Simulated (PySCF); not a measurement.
H6O3Si2, SMILES O[Si](O)(O)[SiH3]. Heavy atoms are numbered as in [OH:1][Si:2]([OH:3])([OH:4])[SiH3:5]. Hydrogens are named by the atom that carries them.

Geometry optimised at r2SCAN-D4/def2-SVP. One conformer was computed; it need not be the lowest.

Computed with M06-2X/def2-TZVP (PySCF).

Atomic charges (e), one atom of each kind:

```tsv
atom	Löwdin	IAO	Mulliken	meta-Löwdin
O1 (OH)	-0.11	-0.82	-0.54	-0.77
Si2	-0.24	1.45	(withheld)	1.34
Si5 (SiH3)	0.12	0.21	(withheld)	0.13
H on O1	0.19	0.38	0.34	0.36
H on Si5	-0.03	-0.11	(withheld)	-0.08
```

Problem. Fill in the missing entries. (Estimate from the structure and the level; the computed values follow.)

Solution. 
- Si2, Mulliken: 0.70
- Si5 (SiH3), Mulliken: -0.04
- H on Si5, Mulliken: -0.02

Computed Mayer and Wiberg (Löwdin basis) orders of the bonds:
| bond | Mayer | Wiberg |
|---|---|---|
| O1–Si2 | 1.16 | 1.66 |
| Si2–O3 | 1.16 | 1.66 |
| Si2–O4 | 1.16 | 1.66 |
| Si2–Si5 | 0.94 | 1.05 |
